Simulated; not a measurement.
Results of a calculation; reference values are marked as such.
The einsteinium ion Es12+, 87 electrons, occupied as [Hg] 5f5 6p2.

Code: a radial shooting solver on a logarithmic mesh with Libxc functionals. Model: Dirac Kohn-Sham, LB94 model potential, spin-unpolarised, spherical densities, finite nucleus; open shells fill j = l - 1/2 first; Fermi nuclear charge, rms radius 5.85 fm (estimated from 0.836 A^(1/3) + 0.57 fm).

Energy parts (eV):
part                   energy
kinetic            1183565.58
electron-nucleus  -2414581.89
Hartree             322476.57
(The LB94 potential has no energy functional, so no total or exchange-correlation energy is given.)

Orbitals (lengths in bohr, moments of r in powers of bohr):
orbital,occ.,eigenvalue (eV),<1/r>
1s1/2,2,-139221.6,140.7
2s1/2,2,-26958.22,36.24
2p1/2,2,-26128.52,36.35
2p3/2,4,-20540.13,24.87
3s1/2,2,-7134.983,13.05
3p1/2,2,-6742.186,13.00
3p3/2,4,-5431.057,9.956
3d3/2,4,-4803.470,9.863
3d5/2,6,-4549.438,9.299
4s1/2,2,-2057.172,5.593
4p1/2,2,-1873.932,5.500
4p3/2,4,-1521.008,4.452
4d3/2,4,-1228.017,4.287
4d5/2,6,-1164.854,4.088
4f5/2,6,-779.6814,3.857
4f7/2,8,-762.1184,3.782
5s1/2,2,-638.2522,2.570
5p1/2,2,-562.2870,2.466
5p3/2,4,-468.4145,2.059
5d3/2,4,-355.3349,1.860
5d5/2,6,-340.9806,1.782
5f5/2,5,-212.0309,1.430
5f7/2,0,-209.3301,1.405
6s1/2,2,-254.5225,1.207
6p1/2,2,-227.0080,1.132
6p3/2,0,-202.8856,0.9893

The highest occupied level is 5f5/2 at -212.03 eV. The density falls to 0.001 e/bohr^3 at r = 2.38 bohr.

Run time: the run behind this took 0.24 s of wall time on one thread (processor not recorded).
